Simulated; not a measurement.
**Worked example: the barrier**

An elementary step of C₂H₉ClSi, singlet (C₂H₇ClSi (C[SiH](C)Cl) + H₂ → C₂H₈Si (C[SiH2]C) + HCl; bonds formed: Si1–H7, Cl2–H6; bonds broken: Si1–Cl2, H6–H7). “Start” is the structure reached by relaxing down from the saddle towards the reactants; PBE0-D4/def2-TZVP structures. The saddle:

Si1  (0.185, 0.070, -0.470)
Cl2  (1.550, 2.215, -0.797)
C3  (-1.116, 1.091, 0.363)
C4  (-0.011, -1.716, 0.076)
H5  (0.301, 0.009, -1.941)
H6  (1.777, 0.744, 0.139)
H7  (1.643, -0.050, 0.484)
H8  (-0.734, 1.478, 1.311)
H9  (-2.001, 0.482, 0.571)
H10  (-1.382, 1.947, -0.256)
H11  (-0.092, -1.818, 1.161)
H12  (-0.932, -2.109, -0.370)
H13  (0.813, -2.343, -0.271)
(Å)

Program: an electronic-structure code. Basis: def2-TZVPP and def2-QZVPP. Cores are frozen in the correlated methods.

Energies in eV:

| quantity | saddle | start |
| --- | --- | --- |
| Hartree–Fock, triple zeta (X = 3) | -22569.23932 | -22572.18103 |
| Hartree–Fock, quadruple zeta (X = 4) | -22569.95996 | -22572.89694 |
| MP2 correlation, X = 3 | -19.65117 | -19.20518 |
| MP2 correlation, X = 4 | -21.13134 | -20.65825 |
| CCSD(T) correlation, X = 3 | -22.15503 | -21.70814 |

Question: Work out the barrier at the basis limit: extrapolate Hartree–Fock as E(X) = E∞ + A exp(−7.88 √X) and the MP2 correlation as E(X) = E∞ + B X^−2.97 (the exponents that Neese and Valeev fitted for def2-TZVPP and QZVPP), then add CCSD(T) − MP2 in triple zeta.

Answer: Each step is linear, so take the differences first (saddle − start): Hartree–Fock 2.94171 (X = 3) and 2.93698 (X = 4); MP2 correlation -0.44599 and -0.47309; CCSD(T) correlation -0.44689.
Two points give E∞ = E(4) + w [E(4) − E(3)], with w = 1/(exp(7.88 (2 − √3)) − 1) = 0.1377 for Hartree–Fock and w = 1/((4/3)^2.97 − 1) = 0.7407 for the correlation.
Hartree–Fock: 2.93698 + 0.1377 × (-0.00473) = 2.9363 eV.
MP2 correlation: -0.47309 + 0.7407 × (-0.02710) = -0.4932 eV.
CCSD(T) − MP2: -0.44689 − (-0.44599) = -0.0009 eV.
Sum: 2.9363 + (-0.4932) + (-0.0009) = 2.4422 eV, or 56.32 kcal/mol. Plain CCSD(T) in triple zeta gives 2.4948 eV, so the larger basis shifts the result by -0.0526 eV.

No T1 diagnostic of these runs exceeds 0.011.

For scale, one of the runs: CCSD(T)/def2-TZVPP, 272 basis functions, launched by `dft run in.yaml --threads 8 --pin off --events-out ev --progress --plain --max-ram 19148MiB`. The run took 68 s on 8 CPU threads of an AMD EPYC 7R43 (shared host), with 6.9 GiB of host memory at its peak.
